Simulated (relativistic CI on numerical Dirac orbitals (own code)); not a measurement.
**Fm⁵⁺: computed level list**

Computed by Dirac-Coulomb-Breit CI, separate exchange-only KLI orbitals for each configuration, model QED (radiative potential, 1s self-energy scaled to tabulated hydrogen-like ionisation energies), valence Slater integrals scaled by 0.85 (own radial code, finite nucleus).

Configuration list (outside the closed core [Rn]): 5f⁹.

The lowest level is 5f⁹ ⁶H°15/2, with 64 % of that term; Hund's rules for 5f⁹ give ⁶H° with J = 15/2, in agreement.

```tsv
No.	Configuration	Term	J	E (cm⁻¹)	%	Landé g	jj configuration (%)
1	5f⁹	⁶H°	15/2	0.0	64	1.272	5f7/2^3 (68)
2	5f⁹	⁴F°	9/2	8577.2	41	1.279	5f7/2^3 (76)
3	5f⁹	⁶F°	11/2	9179.9	37	1.298	5f7/2^3 (62)
4	5f⁹	⁶H°	13/2	11199.8	80	1.246	5f5/2^5 5f7/2^4 (77)
5	5f⁹	⁴D°	3/2	15478.0	32	1.185	5f7/2^3 (81)
6	5f⁹	⁶F°	11/2	16072.5	39	1.297	5f5/2^5 5f7/2^4 (68)
7	5f⁹	⁶H°	9/2	17756.9	43	1.167	5f5/2^5 5f7/2^4 (72)
8	5f⁹	⁶F°	7/2	18347.4	55	1.292	5f5/2^5 5f7/2^4 (74)
9	5f⁹	²K°	15/2	19202.3	25	1.093	5f5/2^5 5f7/2^4 (60)
10	5f⁹	⁶H°	7/2	19425.8	43	0.968	5f5/2^5 5f7/2^4 (41)
11	5f⁹	⁶H°	5/2	20366.7	24	0.854	5f7/2^3 (39)
12	5f⁹	⁶F°	5/2	22439.2	44	1.077	5f5/2^5 5f7/2^4 (66)
13	5f⁹	⁶F°	1/2	22677.1	48	-0.164	5f5/2^5 5f7/2^4 (81)
14	5f⁹	⁴K°	17/2	25167.1	47	1.106	5f5/2^5 5f7/2^4 (98)
15	5f⁹	⁴M°	21/2	26273.7	73	1.113	5f5/2^5 5f7/2^4 (89)
16	5f⁹	⁴L°	19/2	26916.8	52	1.106	5f5/2^5 5f7/2^4 (92)
17	5f⁹	⁴P°	5/2	28543.2	36	1.342	5f5/2^5 5f7/2^4 (50)
18	5f⁹	⁴I°	13/2	29139.3	28	1.065	5f5/2^5 5f7/2^4 (78)
19	5f⁹	⁶H°	11/2	29453.8	40	1.203	5f5/2^4 5f7/2^5 (63)
20	5f⁹	⁶F°	9/2	29590.4	32	1.182	5f5/2^4 5f7/2^5 (53)
21	5f⁹	⁶F°	3/2	30793.8	38	1.426	5f5/2^5 5f7/2^4 (48)
22	5f⁹	⁴D°	7/2	31284.8	34	1.329	5f5/2^5 5f7/2^4 (44)
23	5f⁹	⁴I°	11/2	31440.8	29	1.042	5f5/2^5 5f7/2^4 (66)
24	5f⁹	⁴F°	9/2	33241.6	33	1.107	5f5/2^5 5f7/2^4 (59)
25	5f⁹	⁴K°	15/2	34236.6	26	1.029	5f5/2^5 5f7/2^4 (72)
26	5f⁹	⁴I°	9/2	35270.5	31	0.940	5f5/2^5 5f7/2^4 (75)
27	5f⁹	⁴F°	3/2	36250.5	41	0.868	5f5/2^5 5f7/2^4 (63)
28	5f⁹	⁴G°	7/2	36641.0	35	1.028	5f5/2^5 5f7/2^4 (70)
29	5f⁹	⁴I°	15/2	36673.2	33	1.059	5f5/2^4 5f7/2^5 (77)
30	5f⁹	⁴F°	5/2	37377.5	34	1.046	5f5/2^5 5f7/2^4 (47)
31	5f⁹	⁴H°	11/2	38246.6	39	1.117	5f5/2^5 5f7/2^4 (56)
32	5f⁹	²F°	7/2	38625.8	43	1.176	5f5/2^4 5f7/2^5 (58)
33	5f⁹	²F°	5/2	38648.0	27	1.023	5f5/2^5 5f7/2^4 (56)
34	5f⁹	⁴H°	13/2	38796.1	33	1.116	5f5/2^4 5f7/2^5 (48)
35	5f⁹	⁴M°	17/2	39263.0	56	1.043	5f5/2^4 5f7/2^5 (87)
36	5f⁹	²D°	3/2	39676.1	28	1.072	5f5/2^5 5f7/2^4 (60)
37	5f⁹	⁴M°	19/2	40550.2	66	1.081	5f5/2^4 5f7/2^5 (93)
38	5f⁹	⁴L°	17/2	41469.3	50	1.072	5f5/2^4 5f7/2^5 (63)
39	5f⁹	⁴P°	1/2	41498.0	61	1.497	5f5/2^4 5f7/2^5 (69)
40	5f⁹	⁴K°	13/2	41749.1	30	1.060	5f5/2^5 5f7/2^4 (62)
41	5f⁹	⁶P°	7/2	41801.9	46	1.404	5f5/2^4 5f7/2^5 (59)
42	5f⁹	⁶P°	5/2	41816.2	31	1.177	5f5/2^4 5f7/2^5 (54)
43	5f⁹	⁴G°	11/2	42508.2	29	1.112	5f5/2^4 5f7/2^5 (60)
44	5f⁹	⁴G°	9/2	43963.4	28	1.041	5f5/2^5 5f7/2^4 (45)
45	5f⁹	⁴L°	13/2	44716.1	44	0.951	5f5/2^4 5f7/2^5 (66)
```

Energies count from the lowest computed level; ° marks odd parity. Filled j subshells are mostly left out of the jj labels.

The mean weight of the leading LS term, summed over parents, in these 45 levels is 41 %, and that of the leading jj configuration (from the same eigenvectors) 65 %, so jj coupling describes them better and the LS labels are nominal.

One configuration and one scale for all Slater integrals: terms of lower spin can come out thousands of cm⁻¹ low, and their order can be wrong.

LS names give the leading component of a level, which can be under half, so a name can repeat, a term be missing and a line seem to break the LS rules.

Cost: the calculation behind this needed 0.35 s (wall time) on one thread (processor not recorded).
